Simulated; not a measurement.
Computed with an electronic-structure code on PBE0-D4/def2-TZVP structures; ΔE is electronic, products minus reactants. CCSD(T)/CBS is the MP2 limit (def2-TZVPP, def2-QZVPP) plus CCSD(T) − MP2 in def2-TZVPP, frozen cores. Functionals use def2-TZVPP. B3LYP here is the variant with VWN-RPA as its local correlation; programs differ in this. Scalar relativity is left out up to krypton. Each species was taken in one conformer, which may not be the lowest.

Reaction (ligand exchange at the Si–C bond): `C[SiH2]C(F)(F)Cl` + `[NH2][ZnH]` → `C[SiH2][NH][ZnH]` + `FC(F)Cl`

| species | B3LYP-D4 energy (Eh) |
| --- | --- |
| `C[SiH2]C(F)(F)Cl` | -1028.80173 |
| `[NH2][ZnH]` | -1836.03058 |
| `C[SiH2][NH][ZnH]` | -2166.13613 |
| `FC(F)Cl` | -698.72743 |

Question: Work out ΔE.

Answer: ΔE = (-2166.13613) + (-698.72743) − (-1028.80173) − (-1836.03058) = -0.03125 Eh = -19.6 kcal/mol. CCSD(T)/CBS gives -20.3 kcal/mol.

Largest T1 diagnostic among the species: 0.016.

From PBE to PBE0 (25 % exact exchange), in def2-TZVPP and without D4, ΔE moves by −2.3 kcal/mol. Leaving LDA and LC-ωPBE aside and taking each functional with its dispersion term where it has one, the values, not all of them listed here, spread over 4.7 kcal/mol, from BHLYP-D4 to PBE-D4. At CCSD(T), def2-SVP lies −3.2 kcal/mol from the extrapolated value and def2-TZVPP −1.0 kcal/mol.

Wall times of runs on species here (5 to 11 atoms): PBE-D4/def2-TZVPP single point (4 runs), 1.3 to 2.9 s each; CCSD(T)/def2-TZVPP single point (2 runs), 12 s to 4.4 min each. They ran on 2 to 4 threads of AMD EPYC 7B13 or Intel Xeon Platinum 8488C (where recorded). Some hosts were shared, so the times are rough. The program was a development build.
